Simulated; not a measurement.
Results of a calculation; reference values are marked as such.
Fm V, configuration [Rn] 5f10.

Code: a radial shooting solver on a logarithmic mesh with Libxc functionals. Model: scalar-relativistic Kohn-Sham, BLYP, spin-polarised, spherical densities, finite nucleus; open shells are filled with parallel spins first (spin-orbit coupling, left out, can overturn this in heavy ions); Fermi nuclear charge, rms radius 5.89 fm (estimated from 0.836 A^(1/3) + 0.57 fm).

Energy parts (eV):
part                       energy
total                  -943988.14
kinetic                1153411.62
electron-nucleus      -2425019.69
Hartree                 342588.60
exchange-correlation    -14968.68

Orbitals (lengths in bohr, moments of r in powers of bohr; r(max) is where P^2 peaks):
1s down: occ. 1; eigenvalue (eV) -142618.8; r(max) 0.006920; <r^4> 1.239e-07; <r^2> 0.0002050
1s up: occ. 1; eigenvalue (eV) -142618.8; r(max) 0.006920; <r^4> 1.239e-07; <r^2> 0.0002050
2s up: occ. 1; eigenvalue (eV) -27599.44; r(max) 0.04225; <r^4> 0.00001623; <r^2> 0.003026
2s down: occ. 1; eigenvalue (eV) -27599.42; r(max) 0.04225; <r^4> 0.00001623; <r^2> 0.003026
2p up: occ. 3; eigenvalue (eV) -22197.56; r(max) 0.03707; <r^4> 0.00001624; <r^2> 0.002844
2p down: occ. 3; eigenvalue (eV) -22197.54; r(max) 0.03707; <r^4> 0.00001624; <r^2> 0.002844
3s up: occ. 1; eigenvalue (eV) -7185.380; r(max) 0.1203; <r^4> 0.0005708; <r^2> 0.01943
3s down: occ. 1; eigenvalue (eV) -7184.758; r(max) 0.1203; <r^4> 0.0005708; <r^2> 0.01943
3p up: occ. 3; eigenvalue (eV) -5713.947; r(max) 0.1253; <r^4> 0.0007307; <r^2> 0.02161
3p down: occ. 3; eigenvalue (eV) -5713.283; r(max) 0.1253; <r^4> 0.0007306; <r^2> 0.02161
3d up: occ. 5; eigenvalue (eV) -4596.772; r(max) 0.1029; <r^4> 0.0005718; <r^2> 0.01814
3d down: occ. 5; eigenvalue (eV) -4596.245; r(max) 0.1029; <r^4> 0.0005717; <r^2> 0.01814
4s up: occ. 1; eigenvalue (eV) -1951.011; r(max) 0.2669; <r^4> 0.01106; <r^2> 0.08808
4s down: occ. 1; eigenvalue (eV) -1950.613; r(max) 0.2669; <r^4> 0.01106; <r^2> 0.08808
4p up: occ. 3; eigenvalue (eV) -1471.957; r(max) 0.2894; <r^4> 0.01610; <r^2> 0.1054
4p down: occ. 3; eigenvalue (eV) -1471.628; r(max) 0.2895; <r^4> 0.01610; <r^2> 0.1054
4d up: occ. 5; eigenvalue (eV) -1046.427; r(max) 0.2919; <r^4> 0.01978; <r^2> 0.1139
4d down: occ. 5; eigenvalue (eV) -1046.057; r(max) 0.2919; <r^4> 0.01975; <r^2> 0.1139
4f up: occ. 7; eigenvalue (eV) -616.1737; r(max) 0.2495; <r^4> 0.02008; <r^2> 0.1078
4f down: occ. 7; eigenvalue (eV) -615.5815; r(max) 0.2496; <r^4> 0.02004; <r^2> 0.1077
5s up: occ. 1; eigenvalue (eV) -485.8907; r(max) 0.5431; <r^4> 0.1795; <r^2> 0.3589
5s down: occ. 1; eigenvalue (eV) -484.0364; r(max) 0.5426; <r^4> 0.1786; <r^2> 0.3580
5p up: occ. 3; eigenvalue (eV) -332.1577; r(max) 0.6082; <r^4> 0.3044; <r^2> 0.4633
5p down: occ. 3; eigenvalue (eV) -329.8180; r(max) 0.6075; <r^4> 0.3030; <r^2> 0.4620
5d up: occ. 5; eigenvalue (eV) -186.1854; r(max) 0.6775; <r^4> 0.5761; <r^2> 0.6212
5d down: occ. 5; eigenvalue (eV) -183.5323; r(max) 0.6764; <r^4> 0.5759; <r^2> 0.6203
6s up: occ. 1; eigenvalue (eV) -105.8918; r(max) 1.127; <r^4> 3.902; <r^2> 1.659
6s down: occ. 1; eigenvalue (eV) -103.7628; r(max) 1.130; <r^4> 4.004; <r^2> 1.678
6p up: occ. 3; eigenvalue (eV) -68.0667; r(max) 1.353; <r^4> 9.262; <r^2> 2.523
6p down: occ. 3; eigenvalue (eV) -66.5847; r(max) 1.361; <r^4> 9.650; <r^2> 2.572
5f up: occ. 7; eigenvalue (eV) -52.4320; r(max) 0.8134; <r^4> 2.868; <r^2> 1.237
5f down: occ. 3; eigenvalue (eV) -49.9119; r(max) 0.8133; <r^4> 3.090; <r^2> 1.271

The highest occupied level is 5f down at -49.912 eV. Spin moment in Bohr magnetons: 4. Summed over all electrons, <r^2> = 44.62 bohr^2, which gives a Langevin (diamagnetic) susceptibility term of -35.3 x 10^-6 cm^3/mol. The density falls to 0.001 e/bohr^3 at r = 3.17 bohr.

Cost: the run behind this took 0.36 s on one thread (processor not recorded).
